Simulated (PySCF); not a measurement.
C5H13NZn (SMILES C[CH](C)[Zn][N](C)C), singlet, geometry from GFN2-xTB (such geometries of metal compounds can be far from the true shape), atoms displaced at random by about 0.08 Å a coordinate; TPSS/STO-3G, gradient in PySCF.

Here is a job for PySCF.
```python
from pyscf import gto, scf, dft

mol = gto.M(
    atom='''
Zn    0.137244    0.517261   -0.189967
C    -0.625111   -0.796509   -1.801291
C    -0.825018   -2.097677   -1.069396
C     0.441959   -0.989283   -2.872510
H    -1.484620   -0.362760   -2.149093
H    -1.359192   -2.814176   -1.737059
H     0.046941   -2.488249   -0.709614
H    -1.415724   -1.786109   -0.178616
H     0.601298   -0.181410   -3.653100
H     0.105962   -1.740591   -3.599219
H     1.473463   -1.603984   -2.630202
N    -0.070342    0.441669    1.612072
C    -0.553081    1.705684    2.361705
C     0.741211   -0.288613    2.565479
H    -1.143114    1.485944    3.331698
H     0.376133    2.381720    2.794594
H    -1.086632    2.307919    1.612360
H     1.658909    0.402673    2.809203
H     0.122336   -0.631303    3.377441
H     0.917461   -1.141682    1.916479
''',
    basis='sto-3g',
    charge=0,
    spin=0,
    verbose=3,
)

mf = dft.RKS(mol)
mf.xc = 'tpss'
mf.kernel()
g = mf.nuc_grad_method()
grad = g.kernel()
```

It wrote (shortened):

```
SCF not converged.
SCF energy = -1981.30689978926
--------------- RKS gradients ---------------
         x                y                z
0 Zn    -0.0682059443     0.0869650914     0.0365402869
1 C    -0.0133553335    -0.0173466288     0.0620913145
2 C     0.1130945482    -0.0220491279     0.0438008422
3 C     0.0753666056    -0.1478135086    -0.0978484476
4 H     0.0886961500     0.0067416630     0.0184497538
5 H     0.0031516183     0.0161407990    -0.0127477262
6 H    -0.0608611669     0.0316179161    -0.0157664476
7 H    -0.0137680804     0.0160232872     0.0096023182
8 H     0.0247884730    -0.0568942956     0.0451382778
9 H     0.0107133702     0.0760795642     0.0604165592
10 H    -0.1595645665     0.1014817260    -0.0525210912
11 N     0.0769439719    -0.1534766625    -0.0329106812
12 C     0.1581500379    -0.0034781443     0.0538265913
13 C    -0.0701956705     0.1792090333    -0.0808553911
14 H     0.0178990705     0.0054113859    -0.0094858394
15 H    -0.1439196847    -0.0678118488    -0.0297732126
16 H     0.0016042563     0.0109264685    -0.0011752501
17 H    -0.1036530648    -0.1257823809     0.0034284635
18 H     0.0602658935     0.0219920394    -0.0590810926
19 H     0.0028770166     0.0420431326     0.0588351728
----------------------------------------------
```

The run did not converge; its last values are not results.
